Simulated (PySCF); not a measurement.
Molecule: SMILES c1cc(F)nc(Cl)c1, C₅H₃ClFN.

Bonds (- single, = double, # triple, : aromatic): F1-C2 1.321 Å, C2:C3 1.393 Å, C3:C4 1.391 Å, C4:C5 1.393 Å, C5:C6 1.395 Å, C6-Cl7 1.731 Å, C6:N8 1.318 Å, N8:C2 1.310 Å. C3 carries H9; C4 carries H10; C5 carries H11.

Spin–spin couplings on one PBE0-D3(BJ)/def2-SVP geometry, PySCF 2.14.0 with density-fitted response routines, gas phase, non-relativistic, equivalent pairs averaged (spin–dipole term only in couplings to heteroatoms); isotopes $^{19}$F, $^{13}$C, $^{1}$H; functional B3LYP.

Q: How do the couplings (Hz) change with the basis set? Times are CPU seconds on shared hosts with different chips, so compare them loosely. Far from the basis limit: pcJ-0, 6-31G*, def2-TZVP, cc-pVTZ.

A: 
```
basis set  functions  $^{1}J$(F1,C2)  $^{1}J$(C5,H11)  $^{1}J$(C3,H9)  $^{1}J$(C4,H10)  $^{1}J$(C2,C3)  $^{1}J$(C5,C6)  $^{1}J$(C3,C4)  core-s
    pcJ-0        117          -403.7            166.9           163.9            156.4            62.6            53.3            49.8      26
   6-31G*        122          -192.4            171.1           170.2            162.6            96.7            89.4            83.9      25
    pcJ-1        250          -312.1            181.2           178.4            171.5            80.8            73.3            63.2      60
def2-TZVP        272          -339.0            172.2           169.1            162.6            81.6            73.1            62.2      94
  cc-pVTZ        286          -300.2            163.3           160.2            154.7            83.3            74.9            63.7      89
```

The Fermi-contact term samples the wavefunction at the nucleus, which is why sets with added tight s functions (names with J) are made for couplings.
